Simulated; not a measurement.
Task: Md LIX, configuration [Kr] 4d7 (the NIST ground configuration). Calculated with a radial shooting solver on a logarithmic mesh with Libxc functionals: scalar-relativistic Kohn-Sham, SCAN, spin-polarised, spherical densities, finite nucleus; open shells are filled with parallel spins first (spin-orbit coupling, left out, can overturn this in heavy ions); meta-GGA in the generalised Kohn-Sham scheme; Fermi nuclear charge, rms radius 5.89 fm (estimated from 0.836 A^(1/3) + 0.57 fm). Some entries of the table are withheld. Estimate them.

| orbital | occ. | eigenvalue (eV) | <r> (bohr) | r(max) (bohr) |
|---|---|---|---|---|
| 1s up | 1 | -149560.1 | 0.01181 | 0.006773 |
| 1s down | 1 | -149559.8 | 0.01181 | 0.006773 |
| 2s up | 1 | -31637.46 | 0.04946 | 0.04151 |
| 2s down | 1 | -31633.79 | 0.04946 | 0.04151 |
| 2p up | 3 | -25944.17 | 0.04748 | 0.03658 |
| 2p down | 3 | -25940.28 | 0.04748 | 0.03658 |
| 3s up | 1 | -10528.05 | 0.1269 | 0.1179 |
| 3s down | 1 | -10525.41 | 0.1269 | 0.1179 |
| 3p up | 3 | -8962.343 | 0.1329 | 0.1228 |
| 3p down | 3 | -8959.342 | 0.1328 | 0.1229 |
| 3d up | 5 | -7821.257 | 0.1213 | 0.1009 |
| 3d down | 5 | -7816.657 | 0.1212 | 0.1009 |
| 4s up | 1 | -4793.819 | 0.2576 | 0.2528 |
| 4s down | 1 | -4778.350 | 0.2577 | 0.2528 |
| 4p up | 3 | -4230.959 | (1) | 0.2703 |
| 4p down | 3 | -4216.013 | (2) | 0.2702 |
| 4d up | 5 | -3775.338 | 0.2737 | 0.2666 |
| 4d down | 2 | -3760.469 | 0.2739 | 0.2666 |

Result: 
(1) 4p up <r> (bohr): 0.2744
(2) 4p down <r> (bohr): 0.2746

The run behind this needed 0.19 s (wall time) on one thread (processor not recorded).
